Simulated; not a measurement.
Reactions of `[OH][Al]([GaH2])[CH2]F`.

Gas-phase electronic energies from the program, PBE0-D4/def2-TZVP geometries. CBS: MP2 limit from def2 TZ/QZ plus the TZ coupled-cluster correction, frozen cores. This one scheme is used for every species. For Ga, Se outer-core shells are correlated without core-valence functions, which leaves a few kJ/mol of doubt a bond. Scalar relativity is left out up to krypton. Each species was taken in one conformer, which may not be the lowest.

Q: Order these by ΔE at CCSD(T)/CBS, lowest first. (Estimate.)
A. `[OH][Al]([GaH2])[CH2]F` + dimethylamine → `C[N](C)[GaH2]` + `[OH][AlH][CH2]F`
B. `[OH][Al]([GaH2])[CH2]F` + H₂ → `F[CH2][AlH][GaH2]` + H₂O
C. `[OH][Al]([GaH2])[CH2]F` + `[OH][AlH2]` → `[AlH2][O][GaH2]` + `[OH][AlH][CH2]F`
D. `[OH][Al]([GaH2])[CH2]F` + `[CH3][AlH][CH2]F` → `[CH3][Al]([OH])[CH2]F` + `F[CH2][AlH][GaH2]`
E. `[OH][Al]([GaH2])[CH2]F` + H₂ → `[OH][AlH][CH2]F` + `[GaH3]`
F. `[OH][Al]([GaH2])[CH2]F` + H₂S → `[OH][Al]([SH])[CH2]F` + `[GaH3]`
G. `[OH][Al]([GaH2])[CH2]F` + H₂Se → `[GaH2][SeH]` + `[OH][AlH][CH2]F`
H. `[OH][Al]([GaH2])[CH2]F` + `CB[SiH3]` → `[SiH3][BH][GaH2]` + `[CH3][Al]([OH])[CH2]F`

A: G (-0.97 eV), F (-0.85 eV), C (-0.59 eV), A (-0.37 eV), D (-0.04 eV), E (+0.12 eV), H (+0.27 eV), B (+1.27 eV).

Largest T1 diagnostic: 0.015, for `[AlH2][O][GaH2]`.

Wall-clock times of runs on species here (2 to 12 atoms): PBE0-D4/def2-TZVP relaxation (18 runs), 0.15 s to 2 min each; PBE0-D4/def2-TZVP vibrational analysis (17 runs), 0.15 s to 3.2 min each. They ran on 2 to 4 threads of various AMD EPYC, Arm Neoverse and Intel Xeon processors (where recorded). Some hosts were shared with other jobs. The program was a development build.
